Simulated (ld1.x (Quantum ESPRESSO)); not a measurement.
# Pu: what ld1.x (Quantum ESPRESSO) 7.5 does with a changed input

Command:

```bash
ld1.x < Pu.in > Pu.out
```

Input:

```
&input
   title='Pu', zed=94., rel=1, dft='PBESOL', iswitch=3, rmax=10.0,
   config='[Rn] 5f6 6d0 7s1 7p1',
   nld=4, rlderiv=3.05, eminld=-6.0, emaxld=5.0, deld=0.02
 /
 &inputp
   pseudotype=2, tm=.true., lloc=0,
   nlcc=.true., rcore=1.45,
   file_pseudopw='Pu.UPF', file_wfcaegen='ae.wfc', file_wfcncgen='nc.wfc', file_beta='beta', file_chi='chi'
 /
4
6P  2  1   6.00   0.00  1.65  1.65  0.0
6D  3  2   0.00   0.00  2.80  2.80  0.0
5F  4  3   6.00   0.00  1.50  1.50  0.0
6S  1  0   2.00   0.00  2.05  2.05  0.0
 &test
   configts(1)='5f6 6s2 6p6 6d0 7s1 7p1'
 /
```

This is an input that runs to its end, with one change: mesh end rmax=10.0. The unchanged file is no sound one. An occupied level of the Bessel-basis test differs from the generator's by 3.72 Ry, so cutoffs and ghosts were not judged. The potential misses its own reference levels by up to 50.6 eV, so it is not fit for use. ld1.x takes every shell without a wave as core, so the model core holds the 7p, 7s electrons as well and exchange and correlation see them twice. This cancels in the reference configuration, but the file is broken for other ones, and its errors say nothing about a proper core correction.

**Question.** How does the run end?

**Answer.** A file is written, but the pseudo-atom does not reach self-consistency. Messages: Warning: convergence not achieved.

```
     4 3     5F   1( 6.00)       -0.24249       -0.00000       -0.24249  !
     1 0     6S   1( 2.00)       -3.70694       -2.85141       -0.85553  !
     2 1     6P   1( 6.00)       -1.74669       -0.79704       -0.94965  !
     3 2     6D   1( 0.00)       -0.16793       -0.05038       -0.11755  !
     2 0     7S   1( 1.00)       -0.34172       -0.00000       -0.34172  !
     3 1     7P   1( 1.00)       -0.11180       -0.00000       -0.11180  !

     eps = 8.1E-01  iter =201

     Etot =  -59127.628570 Ry,  -29563.814285 Ha, -804472.369420 eV
     Etotps =  -132.598510 Ry,     -66.299255 Ha,   -1804.094636 eV

     Ekin =      68.328958 Ry,      34.164479 Ha,     929.662838 eV
     Encl =    -277.568023 Ry,    -138.784012 Ha,   -3776.505347 eV
     Ehrt =     121.533277 Ry,      60.766638 Ha,    1653.544467 eV
     Ecxc =     -21.696048 Ry,     -10.848024 Ha,    -295.189773 eV
     (Ecc =      -4.094171 Ry,      -2.047086 Ha,     -55.704038 eV)
     Epseu=     -23.196673 Ry,     -11.598337 Ha,    -315.606821 eV

     ---------------------- End of pseudopotential test ----------------------
```

Run times: of two timed runs behind this (1 unconverged or failed), the shorter lasted 3.2 s of wall time and the longer 9.3 s, on one thread (processor not recorded).
